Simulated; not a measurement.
Coupled-cluster diagnostics for MgC4⁺ (the lowest doublet isomer of a short search).

Geometry of the doublet (PBE0-D4/def2-SVP):

```xyz
5

Mg   -2.216    0.896    1.944
C     1.925   -0.777   -1.689
C    -0.821    0.331    0.721
C     0.066   -0.027   -0.057
C     1.047   -0.423   -0.918
```

Correlated methods freeze 5 core orbitals; core or outer-core shells of Mg are correlated, in sets that lack core-valence functions. The structure comes from a short search, and lower isomers may exist.

Geometry of the charge 1 quartet (PBE0-D4/def2-SVP):

```csv
atom,x (Å),y (Å),z (Å)
Mg1,2.6852,1.5203,-1.2801
C2,-2.2114,-1.2511,1.0541
C3,0.8771,0.4960,-0.4181
C4,-0.1406,-0.0800,0.0671
C5,-1.2102,-0.6852,0.5770
```

**Question.** Estimate the CCSD(T) correlation energy, the shares of MP2 and (T), T1 and the reference's ⟨S²⟩ for: charge 1, doublet, own geometry in def2-TZVPP; charge 1, quartet, own geometry in def2-TZVPP; and the rough time on 4 threads of Arm Neoverse V1 on a shared host.

**Answer.** 
| state | basis | correlation (eV) | MP2 share (%) | (T) share (%) | T1 | ⟨S²⟩ (pure) | wall time | remarks |
| --- | --- | --- | --- | --- | --- | --- | --- | --- |
| charge 1, doublet, own geometry | def2-TZVPP | -20.395 | 86.6 | 5.0 | 0.063 | 1.80 (0.75) | 94 s | large T1, spin-contaminated |
| charge 1, quartet, own geometry | def2-TZVPP | -19.588 | 88.6 | 4.7 | 0.033 | 4.05 (3.75) | 80 s | spin-contaminated |
Customary marks for T1 are 0.02 (closed shells), 0.045 (open shells) and about 0.05 (3d metals). T1 exceeds 0.02 in 2 of 2 rows and 0.045 in 1; the higher it lies, the less the single-reference result can be trusted.
